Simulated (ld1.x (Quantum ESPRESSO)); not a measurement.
**Configuration tests for Yb (Z = 70) (ultrasoft)**

- Element: ytterbium
- Generator: ld1.x (Quantum ESPRESSO) 7.5
- Type: ultrasoft
- Functional: PBE
- Relativity: scalar-relativistic
- Frozen core: [Kr] 4d10
- Valence charge: 24
- Reference configuration: 4f14 5s2 5p6 5d0 6s2 6p0
- Partial waves: 5s (bound): rcut 1.55, rcutus 1.70 bohr; 6s (bound): rcut 1.55, rcutus 1.70 bohr; 5p (bound): rcut 1.95, rcutus 2.30 bohr; 6p (bound, empty): rcut 1.95, rcutus 2.30 bohr; 5d (bound, empty): rcut 2.90, rcutus 3.50 bohr; 5d channel at 0.85 Ry: rcut 2.90, rcutus 3.50 bohr; 4f (bound): rcut 1.15, rcutus 1.40 bohr; 4f channel at 3.65 Ry: rcut 1.15, rcutus 1.40 bohr
- Local potential: all-electron potential smoothed inside 1.95 bohr (lloc = -2)
- Core correction: none
- Augmentation charge: PSQ, radius 0.85 bohr

Energies are relative to the spin-unpolarised reference configuration 4f14 5s2 5p6 5d0 6s2 6p0; without spin polarisation the order of configurations can differ from experiment.

Its overlap operator is not positive definite in a basis up to 400 Ry (lowest eigenvalue d -0.53), so the file is unfit for use: the generalised eigenproblem breaks down once the basis is large enough, and its test numbers describe a broken file.

```
   valence configuration  charge  ΔE all-electron (eV)  error AE − PS (meV)
4f14 5s2 5p6 5d0 6s1 6p0      +1                 6.531                 -2.1
4f14 5s2 5p6 5d0 6s0 6p0      +2                18.777                 -5.2
4f13 5s2 5p6 5d0 6s0 6p0      +3                45.362                  +19
4f12 5s2 5p6 5d0 6s0 6p0      +4                91.773                 -9.5
4f14 5s2 5p5 5d0 6s2 6p0      +1                32.990                 -250
4f13 5s2 5p6 5d1 6s2 6p0       0                 5.039                  +27
4f14 5s1 5p6 5d0 6s2 6p0      +1                61.100                  -70
```

The ghost test of this file was not conclusive.

Timing: the run behind this took 3.5 s (wall time) on one thread (processor not recorded).
